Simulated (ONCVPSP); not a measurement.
## How hard is this silver ONCV potential?

- Element: silver
- Generator: ONCVPSP 4.0.1
- Type: optimised norm-conserving Vanderbilt (ONCV)
- Functional: PBEsol
- Relativity: scalar-relativistic
- Frozen core: [Ar] 3d10
- Valence charge: 19
- Reference configuration: 4s2 4p6 4d10 5s0.75 5p0.25
- Partial waves: 4s+5s: rc 1.35 bohr, ncon 4, nbas 8, qcut 8.4 1/bohr, 2 projectors; 4p+5p: rc 1.35 bohr, ncon 4, nbas 7, qcut 12.5 1/bohr, 2 projectors; 4d: rc 1.30 bohr, ncon 5, nbas 10, qcut 8.1 1/bohr, 2 projectors, debl 2.1 Ha
- Local potential: polynomial inside 1.05 bohr (lpopt 5, dvloc0 4 Ha)
- Core correction: Teter function, fcfact 1.75, rcfact 1.4

Task: For each optimised wave give the share of its norm inside rc, the residual kinetic energy above qcut (Ha) and the cutoffs (Ha) for errors of 10, 1, 0.1 and 0.01 mHa per electron.

Result:

```csv
wave,norm inside rc,residual KE,10 mHa,1 mHa,0.1 mHa,0.01 mHa
4s,0.912,3.7e-05,22.7,28.6,33.3,79.1
5s,0.035,1.5e-05,16.8,25.4,31.1,37.9
4p,0.844,9.5e-08,32.6,45.2,55.0,62.9
5p,0.011,3.4e-09,8.5,24.8,41.1,52.2
4d,0.521,7.0e-04,25.1,31.8,86.2,207.0
d projector 2,0.067,4.0e-04,22.5,30.2,37.6,68.2
```

The occupied waves need 45 Ha and 86 Ha for 1 and 0.1 mHa. 1 of 4 tests not solved or not reliable.

Timing: the ONCVPSP run behind this took 5.5 s of wall time on one thread (processor not recorded).
